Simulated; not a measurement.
The numbers below are computed, except where a source is named.
Species: Rg XXIX. Configuration: [Xe] 4f14 5d(3/2: 4, 5/2: 5) 5f(5/2: 4, 7/2: 0) 6s2 (not the ground configuration). Level of theory: Dirac Kohn-Sham, PBE, spin-unpolarised, spherical densities, finite nucleus; Fermi nuclear charge, rms radius 6.05 fm (estimated from 0.836 A^(1/3) + 0.57 fm) (a radial shooting solver on a logarithmic mesh with Libxc functionals). Some entries of the table are withheld. Estimate them.

| orbital | occ. | eigenvalue (eV) | <1/r> (bohr^-1) |
|---|---|---|---|
| 1s1/2 | 2 | -187489.6 | 181.6 |
| 2s1/2 | 2 | -38533.18 | 48.51 |
| 2p1/2 | 2 | -37572.37 | 49.16 |
| 2p3/2 | 4 | -27273.76 | 28.44 |
| 3s1/2 | 2 | -10856.00 | 17.04 |
| 3p1/2 | 2 | -10380.94 | (1) |
| 3p3/2 | 4 | -7895.002 | (2) |
| 3d3/2 | 4 | -7144.000 | (3) |
| 3d5/2 | 6 | -6714.037 | (4) |
| 4s1/2 | 2 | -3614.894 | 7.271 |
| 4p1/2 | 2 | -3382.213 | 7.204 |
| 4p3/2 | 4 | -2671.771 | 5.329 |
| 4d3/2 | 4 | -2308.062 | 5.165 |
| 4d5/2 | 6 | -2191.559 | 4.867 |
| 4f5/2 | 6 | (5) | (6) |
| 4f7/2 | 8 | (7) | (8) |
| 5s1/2 | 2 | -1452.514 | 3.428 |
| 5p1/2 | 2 | -1347.234 | 3.340 |
| 5p3/2 | 4 | -1131.006 | 2.643 |
| 5d3/2 | 4 | -972.9954 | 2.482 |
| 5d5/2 | 5 | -939.3140 | 2.371 |
| 5f5/2 | 4 | -746.0950 | 2.135 |
| 6s1/2 | 2 | -745.5121 | (9) |
| 5f7/2 | 0 | -737.3718 | 2.098 |

Answer. 
(1) 3p1/2 <1/r> (bohr^-1): 17.10
(2) 3p3/2 <1/r> (bohr^-1): 11.58
(3) 3d3/2 <1/r> (bohr^-1): 11.48
(4) 3d5/2 <1/r> (bohr^-1): 10.65
(5) 4f5/2 eigenvalue (eV): -1715.968
(6) 4f5/2 <1/r> (bohr^-1): 4.659
(7) 4f7/2 eigenvalue (eV): -1681.530
(8) 4f7/2 <1/r> (bohr^-1): 4.548
(9) 6s1/2 <1/r> (bohr^-1): 1.826

The run behind this needed 0.18 s of wall time on one thread (processor not recorded).
